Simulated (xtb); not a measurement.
C$_{4}$H$_{7}$FOSi, singlet, at a GFN2-xTB geometry. Base run: GFN2-xTB run with xtb.

Geometry (Å):
```xyz
14

F     -1.0035     0.0010     1.6295
C     -1.3711     0.1465     0.2941
C     -0.7384     1.3904    -0.2583
C      0.5742     1.4549    -0.4434
Si     1.5357    -0.1450    -0.1840
O      0.4307    -1.2725    -0.5973
C     -0.9431    -1.1311    -0.4377
H     -2.4659     0.2103     0.2970
H     -1.4059     2.2205    -0.4515
H      1.0144     2.3685    -0.8128
H      2.5712    -0.3610    -1.1832
H      1.9680    -0.2735     1.2063
H     -1.3121    -1.9911     0.1347
H     -1.4129    -1.1373    -1.4292
```
Charge 0, spin multiplicity 1.
All else is at xtb's defaults.
Base energy -22.67894 Eh.

Each row names what was changed in the base input (with any setting that the change needs).

| change | ΔE vs base (kJ/mol) | HOMO-LUMO gap (eV) | dipole (D) | G_solv (kcal/mol) | SCF cycles |
|---|---|---|---|---|---|
| base | 0.00 | 4.17 | 2.05 | - | 13 |
| etemp = 3000 | -0.03 | 4.17 | 2.05 | - | 13 |
| file = coord | 0.00 | 4.17 | 2.05 | - | 13 |
| alpb = water | (withheld) | 4.17 | (withheld) | (withheld) | 14 |
| acc = 30 | 0.00 | 4.17 | 2.05 | - | 10 |
| gbsa = chcl3 | -22.19 | 4.17 | 2.25 | -5.64 | 14 |

Problem. Some entries are withheld; supply them.

Solution. 
- alpb = water, ΔE vs base (kJ/mol): -5.05
- alpb = water, dipole (D): 2.41
- alpb = water, G_solv (kcal/mol): -1.85

ALPB and GBSA are two models with their own fitted parameters for each solvent, which aren't always the measured dielectric constant.
